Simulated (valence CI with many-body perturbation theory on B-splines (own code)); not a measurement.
Cn²⁹⁺: E2, E3, M1 decay

Level of theory: configuration interaction combined with many-body perturbation theory (CI+MBPT): five valence electrons over a frozen Dirac-Fock core [Xe] 4f14 5d10, radial functions for each j: 7 s, 7 p, 7 d, 7 f, 4 g, 2 h, with the one-electron correlation potential Σ1, the two-electron term Σ2, the three-electron term Σ3, Breit, model QED; selected CI, second order for the rest (own B-spline code, finite nucleus).

The last digits are not significant, and no measured levels were compared; by estimate large intervals hold to a few tenths of a per cent, small ones and those within an open d or f shell to about a per cent. Core correlation moves these levels by up to 29000 cm⁻¹, and in measured spectra 5 to 20 % of such shifts remained as error; rates that hang on mixing are uncertain with them. Among the levels kept, up to 390 cm⁻¹ of a level comes from second order outside the variational space, and about a tenth of that is noise between levels of different J, which matters for small intervals. The start configuration was taken from a lighter ion of the sequence.

Lines 1 to 50 of 89 in falling wavelength, among levels below 125410 cm⁻¹, chosen from the decays that carry over 1 % of a level's rate. Wavelengths and rates use the calculated energies. Electric multipoles are in the length gauge, E1 and E2 with the static RPA response of the core. Weak lines are less certain than strong ones. Lines between different terms over intervals too small for the method are left out, as are lines whose strength nearly cancels. Where a level lies close to another of its J and parity, the split of strength between their lines is uncertain. The highest levels of a list are the least certain. Branching is blank where the lifetime is uncertain.

Levels are named by their leading jj configuration (3d3/2^4 stands for four electrons in 3d with j = 3/2), which in mixed levels can hold well under half, so a name can repeat and another be missing. Letters in brackets count levels of one name in rising energy.

| λ vac (Å) | Upper | Lower | Type | A (s⁻¹) | Branch % |
| --- | --- | --- | --- | --- | --- |
| 31190 | (5f5/2^4 5f7/2) J=13/2 | (5f5/2^4 5f7/2) J=11/2 [a] | M1 | 5.54e-01 | 6.7 |
| 18220 | (5f5/2^4 5f7/2) J=11/2 [a] | (5f5/2^4 5f7/2) J=9/2 [a] | M1 | 3.04e+00 | 1.4 |
| 15630 | (5f5/2^3 5f7/2 6s) J=15/2 [a] | (5f5/2^3 5f7/2 6s) J=13/2 [a] | M1 | 9.03e+00 | 3.1 |
| 15320 | (5f5/2^4 5f7/2) J=1/2 | (5f5/2^4 5f7/2) J=3/2 [a] | M1 | 1.57e+01 | 9.0 |
| 14580 | (5f5/2^3 5f7/2 6s) J=17/2 | (5f5/2^3 5f7/2 6s) J=15/2 [a] | M1 | 7.87e+00 | 22.2 |
| 12390 | (5f5/2^4 5f7/2) J=13/2 | (5f5/2^4 5f7/2) J=15/2 | M1 | 5.38e+00 | 65.1 |
| 9859 | (5f5/2^4 5f7/2) J=11/2 [a] | (5f5/2^3 6s^2) J=9/2 | M1 | 5.12e+00 | 2.3 |
| 9327 | (5f5/2^4 5f7/2) J=11/2 [b] | (5f5/2^4 5f7/2) J=9/2 [b] | M1 | 1.51e+01 | 1.1 |
| 8074 | (5f5/2^3 5f7/2 6s) J=15/2 [b] | (5f5/2^3 5f7/2 6s) J=15/2 [a] | M1 | 1.80e+01 | 2.8 |
| 7350 | (5f5/2^4 6s) J=9/2 | (5f5/2^4 6s) J=7/2 | M1 | 9.15e+01 | 100.0 |
| 6089 | (5f5/2^3 6s^2) J=9/2 | (5f5/2^4 5f7/2) J=7/2 [a] | M1 | 1.32e+01 | 2.9 |
| 6023 | (5f5/2^3 5f7/2 6s) J=13/2 [b] | (5f5/2^3 5f7/2 6s) J=13/2 [a] | M1 | 4.05e+01 | 1.7 |
| 5948 | (5f5/2^3 5f7/2 6s) J=13/2 [a] | (5f5/2^3 5f7/2 6s) J=11/2 [a] | M1 | 2.00e+02 | 78.8 |
| 5324 | (5f5/2^3 5f7/2 6s) J=15/2 [b] | (5f5/2^3 5f7/2 6s) J=13/2 [a] | M1 | 3.39e+01 | 5.2 |
| 5069 | (5f5/2^3 5f7/2 6s) J=11/2 [c] | (5f5/2^3 5f7/2 6s) J=9/2 [b] | M1 | 7.66e+01 | 1.4 |
| 5029 | (5f5/2^3 5f7/2 6s) J=9/2 [b] | (5f5/2^3 5f7/2 6s) J=9/2 [a] | M1 | 1.01e+02 | 1.7 |
| 4744 | (5f5/2^4 5f7/2) J=9/2 [a] | (5f5/2^4 5f7/2) J=7/2 [a] | M1 | 2.85e+02 | 22.6 |
| 4456 | (5f5/2^4 5f7/2) J=11/2 [b] | (5f5/2^4 5f7/2) J=13/2 | M1 | 4.07e+01 | 3.1 |
| 4149 | (5f5/2^3 5f7/2 6s) J=11/2 [b] | (5f5/2^3 5f7/2 6s) J=9/2 [a] | M1 | 6.47e+01 | 2.9 |
| 3849 | (5f5/2^3 5f7/2 6s) J=11/2 [b] | (5f5/2^3 5f7/2 6s) J=11/2 [a] | M1 | 4.31e+01 | 1.9 |
| 3825 | (5f5/2^3 5f7/2 6s) J=9/2 [d] | (5f5/2^3 5f7/2 6s) J=7/2 [b] | M1 | 4.38e+02 | 7.8 |
| 3809 | (5f5/2^4 5f7/2) J=7/2 [b] | (5f5/2^4 5f7/2) J=5/2 [a] | M1 | 4.39e+02 | 38.6 |
| 3212 | (5f5/2^4 5f7/2) J=11/2 [b] | (5f5/2^4 5f7/2) J=9/2 [a] | M1 | 1.67e+01 | 1.3 |
| 3173 | (5f5/2^4 5f7/2) J=7/2 [b] | (5f5/2^4 5f7/2) J=7/2 [a] | M1 | 2.32e+02 | 20.4 |
| 3141 | (5f5/2^3 5f7/2^2) J=11/2 | (5f5/2^4 5f7/2) J=9/2 [b] | M1 | 8.99e+01 | 1.3 |
| 2993 | (5f5/2^3 5f7/2 6s) J=13/2 [b] | (5f5/2^3 5f7/2 6s) J=11/2 [a] | M1 | 3.51e+02 | 14.4 |
| 2794 | (5f5/2^4 5f7/2) J=11/2 [b] | (5f5/2^3 6s^2) J=9/2 | M1 | 1.05e+02 | 8.0 |
| 2543 | (5f5/2^4 5f7/2) J=5/2 [b] | (5f5/2^4 5f7/2) J=3/2 [a] | M1 | 4.10e+02 | 5.2 |
| 2525 | (5f5/2^3 5f7/2 6s) J=11/2 [c] | (5f5/2^3 5f7/2 6s) J=9/2 [a] | M1 | 2.58e+02 | 4.7 |
| 2442 | (5f5/2^4 6s) J=1/2 | (5f5/2^4 6s) J=5/2 | E2 | 7.17e-01 | 3.6 |
| 2410 | (5f5/2^4 5f7/2) J=9/2 [b] | (5f5/2^4 5f7/2) J=7/2 [a] | M1 | 2.24e+02 | 6.1 |
| 2399 | (5f5/2^3 5f7/2 6s) J=1/2 | (5f5/2^4 6s) J=3/2 | M1 | 2.01e+03 | 96.6 |
| 2395 | (5f5/2^4 5f7/2) J=3/2 [b] | (5f5/2^4 5f7/2) J=1/2 | M1 | 3.81e+01 | 1.7 |
| 2356 | (5f5/2^4 5f7/2) J=5/2 [b] | (5f5/2^4 5f7/2) J=5/2 [a] | M1 | 1.50e+02 | 1.9 |
| 2340 | (5f5/2^3 5f7/2 6s) J=3/2 [a] | (5f5/2^4 6s) J=5/2 | M1 | 3.51e+02 | 1.2 |
| 2271 | (5f5/2^3 5f7/2^2) J=15/2 | (5f5/2^4 5f7/2) J=13/2 | M1 | 5.70e+02 | 10.2 |
| 2240 | (5f5/2^3 5f7/2 6s) J=11/2 [a] | (5f5/2^4 6s) J=9/2 | M1 | 4.34e+03 | 100.0 |
| 2201 | (5f5/2^3 5f7/2^2) J=9/2 | (5f5/2^4 5f7/2) J=9/2 [a] | M1 | 7.86e+02 | 3.6 |
| 2189 | (5f5/2^4 5f7/2) J=15/2 | (5f5/2^4 6s) J=9/2 | E3 | 1.79e-08 |  |
| 2186 | (5f5/2^3 5f7/2 6s) J=5/2 [a] | (5f5/2^4 6s) J=5/2 | M1 | 3.60e+02 | 6.2 |
| 2184 | (5f5/2^4 6s) J=1/2 | (5f5/2^4 6s) J=3/2 | E2 | 9.14e-01 | 4.5 |
| 2149 | (5f5/2^3 5f7/2 6s) J=9/2 [a] | (5f5/2^4 6s) J=9/2 | M1 | 3.24e+02 | 6.1 |
| 2139 | (5f5/2^3 5f7/2^2) J=11/2 | (5f5/2^4 5f7/2) J=11/2 [a] | M1 | 1.75e+03 | 25.4 |
| 2102 | (5f5/2^3 5f7/2 6s) J=3/2 [a] | (5f5/2^4 6s) J=3/2 | M1 | 1.43e+03 | 4.8 |
| 2096 | (5f5/2^4 5f7/2) J=5/2 [b] | (5f5/2^4 5f7/2) J=7/2 [a] | M1 | 2.14e+02 | 2.7 |
| 2071 | (5f5/2^4 5f7/2) J=3/2 [b] | (5f5/2^4 5f7/2) J=3/2 [a] | M1 | 5.57e+01 | 2.5 |
| 1980 | (5f5/2^4 5f7/2) J=7/2 [a] | (5f5/2^5) J=5/2 | M1 | 5.41e+03 | 97.4 |
| 1977 | (5f5/2^3 5f7/2 6s) J=5/2 [a] | (5f5/2^4 6s) J=3/2 | M1 | 3.95e+02 | 6.8 |
| 1962 | (5f5/2^3 6s^2) J=5/2 | (5f5/2^4 5f7/2) J=3/2 [a] | M1 | 3.81e+02 | 1.2 |
| 1945 | (5f5/2^4 5f7/2) J=3/2 [b] | (5f5/2^4 5f7/2) J=5/2 [a] | M1 | 3.61e+01 | 1.6 |

Run time: the run behind this took 28 min of wall time on one thread of Arm Neoverse V1. The host was shared, so the time is rough.
